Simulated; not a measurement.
Reactions of C3H6B2 (`C#CBBC`).

Computed with an electronic-structure code on PBE0-D4/def2-TZVP structures; ΔE is electronic, products minus reactants. CBS: MP2 limit from def2 TZ/QZ plus the TZ coupled-cluster correction, frozen cores. This one scheme is used for every species. DFT in def2-TZVPP. B3LYP here is the variant with VWN-RPA as its local correlation; programs differ in this. Elements past krypton have def2 core potentials. For In outer-core shells are correlated without core-valence functions, which leaves a few kJ/mol of doubt a bond. One conformer a species, not always the lowest.

| reaction | B3LYP-D4 (kcal/mol) | MP2/CBS(def2) (kcal/mol) | CCSD(T)/CBS(def2) (kcal/mol) |
| --- | --- | --- | --- |
| `C#CBBC` + `[F][AlH][PH2]` → `C#CBP` + `C[BH][AlH][F]` | 11.2 | 11.4 | 11.2 |
| `C#CBBC` + dimethylamine → `CBN(C)C` + `BC#C` | -37.4 | -39.7 | -38.2 |
| `C#CBBC` + dimethyl ether → `CBCOC` + `BC#C` | -3.0 | -4.3 | -3.5 |
| `C#CBBC` + `[NH2][InH2]` → `CB[BH][InH][NH2]` + acetylene | 11.1 | 8.3 | 8.4 |
| `C#CBBC` + `OCO` → `CBOCO` + `BC#C` | -35.8 | -36.6 | -35.7 |
| `C#CBBC` + `BS` → `BSBC` + `BC#C` | -17.2 | -20.9 | -18.7 |
| `C#CBBC` + `OCF` → `C#COCF` + `BBC` | 38.6 | 41.7 | 40.6 |
| `C#CBBC` + `O[SiH2]F` → `CBO[SiH2]F` + `BC#C` | -34.9 | -35.5 | -34.8 |
| `C#CBBC` + `N=CO` → `C#COC=N` + `BBC` | 39.8 | 42.4 | 41.4 |

Largest T1 diagnostic: 0.017, for `C#CBP`.

Wall times of runs on species here (4 to 15 atoms): PBE0-D4/def2-TZVPP single point (23 runs), 0.4 to 7.5 s each on 2 to 4 threads; PBE0-D4/def2-TZVP vibrational analysis (19 runs), 6 s to 7.4 min each on 2 to 4 threads, plus one NVIDIA H100 GPU for one of the runs. They ran on various AMD EPYC, Arm Neoverse and Intel Xeon processors (where recorded). Some hosts and some GPUs were shared, and the program was a development build.
